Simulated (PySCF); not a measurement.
Method: PySCF with ωB97X-D3(BJ)/def2-TZVP // PBE0-D3(BJ)/def2-TZVP.

```python
import json, numpy as np
from pyscf import gto, dft
from fastk import lowrank_exchange
atoms = """
O      1.192172    -0.420907     0.175489
Si    -0.386538     0.035976     0.054579
H      1.796337    -0.125209    -0.505959
H     -1.071101    -0.555612     1.226261
H     -1.008772    -0.465611    -1.201598
H     -0.532961     1.517468     0.077729
"""
def scf(charge, spin, dm0=None):
    mol = gto.M(atom=atoms, basis='def2-tzvp', ecp={}, charge=charge, spin=spin, verbose=4, max_memory=5040)
    mf = dft.KS(mol, xc='wb97x-d3bj').density_fit(auxbasis="def2-universal-jkfit")
    mf.grids.level = 3
    mf.conv_tol = 1e-8
    mf.max_cycle = 60
    mf.kernel(dm0)
    if not mf.converged:
        mf = mf.newton().run(mf.mo_coeff, mf.mo_occ).undo_soscf()
    return mf
mf = scf(0, 0)
lowrank_exchange(mf)  # same exchange matrices as the stock routine, built faster for response steps
e, occ = np.ravel(mf.mo_energy), np.ravel(mf.mo_occ)
ev = 27.211386245988
occupied, empty = np.sort(e[occ > 0]) * ev, np.sort(e[occ == 0]) * ev
print("highest occupied levels (eV):", np.round(occupied[-6:], 3))
print("lowest empty levels (eV):", np.round(empty[:6], 3))
res = dict(converged=bool(mf.converged), energy=mf.e_tot, dispersion=float(mf.get_dispersion()) if mf.do_disp() else 0.0, nlc=bool(mf.do_nlc()), nao=mf.mol.nao, cycles=mf.cycles,
           occupied=occupied[-8:].tolist(), empty=empty[:8].tolist(), dipole=mf.dip_moment().tolist(), s2=float(mf.spin_square()[0]),
           mulliken=mf.mulliken_pop(verbose=3)[1].tolist(), meta_lowdin=mf.mulliken_meta(verbose=3)[1].tolist())
mf.grids = dft.gen_grid.Grids(mf.mol).set(level=1).build()  # coarser grid for the response steps
for singlet, n in ((True, 6), (False, 3)):
    td = mf.TDA(); td.singlet = singlet; td.nstates = n; td.conv_tol = 1e-4; td.kernel(); td.analyze(verbose=3)
    res["singlets" if singlet else "triplets"] = dict(e=(td.e * ev).tolist(), converged=np.ravel(td.converged).tolist(), f=td.oscillator_strength().tolist() if singlet else None)
dm = mf.make_rdm1()
res["vertical"] = []
for charge, spin in [(1, 1)]:
    ion = scf(charge, spin, np.array([dm / 2, dm / 2]) if dm.ndim == 2 else dm.sum(0))
    res["vertical"].append(dict(charge=charge, spin=spin, energy=ion.e_tot, converged=bool(ion.converged), s2=float(ion.spin_square()[0]), homo=float(np.ravel(ion.mo_energy)[np.ravel(ion.mo_occ) > 0].max() * ev)))
json.dump(res, open("result.json", "w"))
```

Output (fastk is a local helper that only speeds up exchange builds; the second block of atomic charges is the meta-Löwdin one):

```
nuclear repulsion = 64.7518061234656
number of shells = 40
number of NR pGTOs = 141
number of NR cGTOs = 92
basis = def2-tzvp
ecp = {}

******** <class 'pyscf.df.df_jk.DFRKS'> ********
method = DFRKS
initial guess = minao
damping factor = 0
level_shift factor = 0
DIIS = <class 'pyscf.scf.diis.CDIIS'>
diis_start_cycle = 1
diis_space = 8
diis_damp = 0
SCF conv_tol = 1e-08
SCF conv_tol_grad = None
SCF max_cycles = 60
direct_scf = False
XC library pyscf.dft.libxc version 7.1.2
    S. Lehtola, C. Steigemann, M. J. T. Oliveira, and M. A. L. Marques,  SoftwareX 7, 1–5 (2018)
XC functionals = wb97x-d3bj
    N. Mardirossian and M. Head-Gordon,  Phys. Chem. Chem. Phys. 16, 9904–9924 (2014)
radial grids:
    Treutler-Ahlrichs [JCP 102, 346 (1995); DOI:10.1063/1.469408] (M4) radial grids

becke partition: Becke, JCP 88, 2547 (1988); DOI:10.1063/1.454033
grids dens level: 3
symmetrized grids: False
small_rho_cutoff = 0
Initial guess from minao.
tot grids = 72496
******** <class 'pyscf.df.df.DF'> ********
auxbasis = def2-universal-jkfit
Create RSH-DF object <pyscf.df.df.DF object at 0x125d2a4a9210> for omega=0.3
******** <class 'pyscf.df.df.DF'> ********
auxbasis = auxmol.basis = def2-universal-jkfit
Calc dispersion correction with DFTD3.
Parameters: xc=wb97x, version=d3bj, atm=False
init E= -367.071222840224
  HOMO = -0.37765358476059  LUMO = -0.00148738112994806  gap/eV = 10.23600
cycle= 1 E= -367.159986995526  delta_E= -0.0888  |g|= 0.65  |ddm|= 1.63
  HOMO = -0.306399474137515  LUMO = 0.0749044664318745  gap/eV = 10.37581
cycle= 2 E= -367.151034023979  delta_E= 0.00895  |g|= 0.727  |ddm|= 0.614
  HOMO = -0.419438297588609  LUMO = 0.0678198034251736  gap/eV = 13.25897
cycle= 3 E= -367.237559291195  delta_E= -0.0865  |g|= 0.0339  |ddm|= 0.324
  HOMO = -0.414034744039204  LUMO = 0.0733836309771974  gap/eV = 13.26333
cycle= 4 E= -367.237859970543  delta_E= -0.000301  |g|= 0.00918  |ddm|= 0.0326
  HOMO = -0.415063950467237  LUMO = 0.0729923656908582  gap/eV = 13.28069
cycle= 5 E= -367.237883539105  delta_E= -2.36e-05  |g|= 0.00153  |ddm|= 0.0104
  HOMO = -0.415019763072241  LUMO = 0.072953119594402  gap/eV = 13.27842
cycle= 6 E= -367.23788445827  delta_E= -9.19e-07  |g|= 0.000379  |ddm|= 0.00256
  HOMO = -0.415021379936901  LUMO = 0.0729436363444478  gap/eV = 13.27820
cycle= 7 E= -367.237884525815  delta_E= -6.75e-08  |g|= 7.94e-05  |ddm|= 0.000761
  HOMO = -0.415017171843523  LUMO = 0.0729457144347023  gap/eV = 13.27815
cycle= 8 E= -367.237884530908  delta_E= -5.09e-09  |g|= 1.66e-05  |ddm|= 0.000225
  HOMO = -0.415019454434661  LUMO = 0.072944486260532  gap/eV = 13.27818
Extra cycle  E= -367.23788453105  delta_E= -1.42e-10  |g|= 9.74e-06  |ddm|= 2.88e-05
converged SCF energy = -367.23788453105
highest occupied levels (eV): [-18.864 -16.1   -13.533 -13.481 -11.9   -11.293]
lowest empty levels (eV): [1.985 3.641 3.944 4.103 4.16  6.638]
Calc dispersion correction with DFTD3.
Parameters: xc=wb97x, version=d3bj, atm=False
Dipole moment(X, Y, Z, Debye):  0.39451,  0.64802, -1.14844
 ** Mulliken atomic charges  **
charge of    0O =     -0.53144
charge of    1Si =      0.37256
charge of    2H =      0.31835
charge of    3H =     -0.04098
charge of    4H =     -0.05924
charge of    5H =     -0.05924
 ** Mulliken atomic charges  **
charge of    0O =     -0.75630
charge of    1Si =      0.79508
charge of    2H =      0.34891
charge of    3H =     -0.11412
charge of    4H =     -0.13679
charge of    5H =     -0.13678
tot grids = 21480

******** <class 'pyscf.tdscf.rks.TDA'> for <class 'pyscf.df.df_jk.DFRKS'> ********
nstates = 6 singlet
deg_eia_thresh = 1.000e-03
wfnsym = None
conv_tol = 0.0001
eigh lindep = 1e-12
eigh level_shift = 0
eigh max_cycle = 100

Excitation energies (eV)
[ 7.46898142  8.23974586  9.26066043  9.27440477  9.63570975 10.14088969]

** Singlet excitation energies and oscillator strengths **
Excited State   1:      7.46898 eV    166.00 nm  f=0.0030
Excited State   2:      8.23975 eV    150.47 nm  f=0.0115
Excited State   3:      9.26066 eV    133.88 nm  f=0.0080
Excited State   4:      9.27440 eV    133.68 nm  f=0.0186
Excited State   5:      9.63571 eV    128.67 nm  f=0.0226
Excited State   6:     10.14089 eV    122.26 nm  f=0.0752

******** <class 'pyscf.tdscf.rks.TDA'> for <class 'pyscf.df.df_jk.DFRKS'> ********
nstates = 3 triplet
deg_eia_thresh = 1.000e-03
wfnsym = None
conv_tol = 0.0001
eigh lindep = 1e-12
eigh level_shift = 0
eigh max_cycle = 100

Excitation energies (eV)
[7.09046459 7.78182103 8.68480754]

** Triplet excitation energies and oscillator strengths **
Excited State   1:      7.09046 eV    174.86 nm  f=0.0000
Excited State   2:      7.78182 eV    159.33 nm  f=0.0000
Excited State   3:      8.68481 eV    142.76 nm  f=0.0000

nuclear repulsion = 64.7518061234656
number of shells = 40
number of NR pGTOs = 141
number of NR cGTOs = 92
basis = def2-tzvp
ecp = {}

******** <class 'pyscf.df.df_jk.DFUKS'> ********
method = DFUKS
initial guess = minao
damping factor = 0
level_shift factor = 0
DIIS = <class 'pyscf.scf.diis.CDIIS'>
diis_start_cycle = 1
diis_space = 8
diis_damp = 0
SCF conv_tol = 1e-08
SCF conv_tol_grad = None
SCF max_cycles = 60
direct_scf = False
number electrons alpha = 13  beta = 12
XC library pyscf.dft.libxc version 7.1.2
    S. Lehtola, C. Steigemann, M. J. T. Oliveira, and M. A. L. Marques,  SoftwareX 7, 1–5 (2018)
XC functionals = wb97x-d3bj
    N. Mardirossian and M. Head-Gordon,  Phys. Chem. Chem. Phys. 16, 9904–9924 (2014)
radial grids:
    Treutler-Ahlrichs [JCP 102, 346 (1995); DOI:10.1063/1.469408] (M4) radial grids

becke partition: Becke, JCP 88, 2547 (1988); DOI:10.1063/1.454033
grids dens level: 3
symmetrized grids: False
small_rho_cutoff = 0
tot grids = 72496
******** <class 'pyscf.df.df.DF'> ********
auxbasis = def2-universal-jkfit
Create RSH-DF object <pyscf.df.df.DF object at 0x125d00e834d0> for omega=0.3
******** <class 'pyscf.df.df.DF'> ********
auxbasis = auxmol.basis = def2-universal-jkfit
Calc dispersion correction with DFTD3.
Parameters: xc=wb97x, version=d3bj, atm=False
init E= -367.23788453105
  alpha nocc = 13  HOMO = -0.415017341669404  LUMO = 0.0729450790206272
  beta  nocc = 12  HOMO = -0.437328343851141  LUMO = -0.415017341669404

WARN: HOMO -0.415017341669404 >= LUMO -0.415017341669404

cycle= 1 E= -366.772501656894  delta_E= 0.465  |g|= 0.263  |ddm|= 0.437
  alpha nocc = 13  HOMO = -0.717058474543343  LUMO = -0.189999319513383
  beta  nocc = 12  HOMO = -0.706169002566128  LUMO = -0.512657818536134
  HOMO = -0.706169002566  LUMO = -0.512657818536  gap/eV = 5.26571
cycle= 2 E= -366.781933139806  delta_E= -0.00943  |g|=  0.3  |ddm|= 0.317
  alpha nocc = 13  HOMO = -0.709299539134377  LUMO = -0.168071798233584
  beta  nocc = 12  HOMO = -0.695761828027329  LUMO = -0.462699690465158
  HOMO = -0.695761828027  LUMO = -0.462699690465  gap/eV = 6.34194
cycle= 3 E= -366.810964358682  delta_E= -0.029  |g|= 0.0422  |ddm|= 0.125
  alpha nocc = 13  HOMO = -0.698282952200918  LUMO = -0.154609648999354
  beta  nocc = 12  HOMO = -0.683177101667816  LUMO = -0.44147957468644
  HOMO = -0.683177101668  LUMO = -0.441479574686  gap/eV = 6.57692
cycle= 4 E= -366.811951424802  delta_E= -0.000987  |g|= 0.0127  |ddm|= 0.0417
  alpha nocc = 13  HOMO = -0.698075597022288  LUMO = -0.154761823384142
  beta  nocc = 12  HOMO = -0.682703357682769  LUMO = -0.437900688408199
  HOMO = -0.682703357683  LUMO = -0.437900688408  gap/eV = 6.66142
cycle= 5 E= -366.812137744693  delta_E= -0.000186  |g|= 0.00638  |ddm|= 0.0159
  alpha nocc = 13  HOMO = -0.697661093065451  LUMO = -0.155075143132223
  beta  nocc = 12  HOMO = -0.68238795400562  LUMO = -0.436990838649329
  HOMO = -0.682387954006  LUMO = -0.436990838649  gap/eV = 6.67760
cycle= 6 E= -366.812203125806  delta_E= -6.54e-05  |g|= 0.00376  |ddm|= 0.00955
  alpha nocc = 13  HOMO = -0.697484988302887  LUMO = -0.15520805170641
  beta  nocc = 12  HOMO = -0.682342684912676  LUMO = -0.436800355690522
  HOMO = -0.682342684913  LUMO = -0.436800355691  gap/eV = 6.68155
cycle= 7 E= -366.812228835436  delta_E= -2.57e-05  |g|= 0.00191  |ddm|= 0.00572
  alpha nocc = 13  HOMO = -0.697244636203951  LUMO = -0.155291756356725
  beta  nocc = 12  HOMO = -0.682297164137431  LUMO = -0.436742108174215
  HOMO = -0.682297164137  LUMO = -0.436742108174  gap/eV = 6.68189
cycle= 8 E= -366.812242796051  delta_E= -1.4e-05  |g|= 0.000973  |ddm|= 0.00531
  alpha nocc = 13  HOMO = -0.6969683819031  LUMO = -0.15527869777781
  beta  nocc = 12  HOMO = -0.6821813948022  LUMO = -0.436729595958212
  HOMO = -0.682181394802  LUMO = -0.436729595958  gap/eV = 6.67908
cycle= 9 E= -366.812246763946  delta_E= -3.97e-06  |g|= 0.00024  |ddm|= 0.00391
  alpha nocc = 13  HOMO = -0.696901603919149  LUMO = -0.155264796793318
  beta  nocc = 12  HOMO = -0.682147998721184  LUMO = -0.436724646024999
  HOMO = -0.682147998721  LUMO = -0.436724646025  gap/eV = 6.67831
cycle= 10 E= -366.812246926051  delta_E= -1.62e-07  |g|= 3.41e-05  |ddm|= 0.00095
  alpha nocc = 13  HOMO = -0.696906291846549  LUMO = -0.155268970502604
  beta  nocc = 12  HOMO = -0.68215317221533  LUMO = -0.436729844554748
  HOMO = -0.682153172215  LUMO = -0.436729844555  gap/eV = 6.67831
cycle= 11 E= -366.812246927822  delta_E= -1.77e-09  |g|= 1.05e-05  |ddm|= 7.68e-05
  alpha nocc = 13  HOMO = -0.696907371066281  LUMO = -0.155270943448343
  beta  nocc = 12  HOMO = -0.682154966732796  LUMO = -0.436732401638999
  HOMO = -0.682154966733  LUMO = -0.436732401639  gap/eV = 6.67829
Extra cycle  E= -366.812246927901  delta_E= -7.88e-11  |g|= 8.19e-06  |ddm|= 1.42e-05
converged SCF energy = -366.812246927901  <S^2> = 0.76461695  2S+1 = 2.0145639
```

Cost: about 51 core-seconds (a rough figure).
